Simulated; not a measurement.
Results of a calculation; reference values are marked as such.
All-electron atom: Fm LVIII in [Kr] 4d7. Level of theory: Dirac Kohn-Sham, exchange-only PBE, spin-unpolarised, spherical densities, finite nucleus; open shells fill j = l - 1/2 first; Fermi nuclear charge, rms radius 5.89 fm (estimated from 0.836 A^(1/3) + 0.57 fm) (a radial shooting solver on a logarithmic mesh with Libxc functionals).

Normalised radial functions P(r) = r R(r) (large component), r in bohr:

```
   r/bohr * 3d3/2, o 4s1/2, + 4d3/2 (the largest magnitude, 2.95, reaches the edge; | marks zero, & curves that meet)
0.0005009                             &  o
0.0007179                             &  o
 0.001021                             &   o
 0.001463                             &    o
 0.002081                             &    o
 0.002982                             &     o
 0.004274                             &     o
 0.006078                             &     o
 0.008711                             +*  o
  0.01249                             |&
  0.01775                         o   | +*
  0.02545                     o       |  + *
  0.03618                    o        |     +   *
  0.05186                           o |         +      *
  0.07434                             |        o   +           *
   0.1057                             |        +   o             *
   0.1515                          + o|                    *
   0.2172          o +                |         *
   0.3088          &                  |  *
   0.4426                     +o      *
   0.6293                            &*
    0.902                             &
```

3d3/2: eigenvalue -7726.0 eV, 0 radial nodes, <r> = 0.119 bohr, 90 % of the charge inside 0.185 bohr. 4s1/2: eigenvalue -4604.5 eV, 3 radial nodes at r = 0.0132, 0.0561, 0.150 bohr, <r> = 0.261 bohr, 90 % of the charge inside 0.372 bohr. 4d3/2: eigenvalue -3695.3 eV, 1 radial node at r = 0.140 bohr, <r> = 0.273 bohr, 90 % of the charge inside 0.399 bohr.

Time and hardware: the run behind this took 0.1 s of wall time on one thread (processor not recorded).
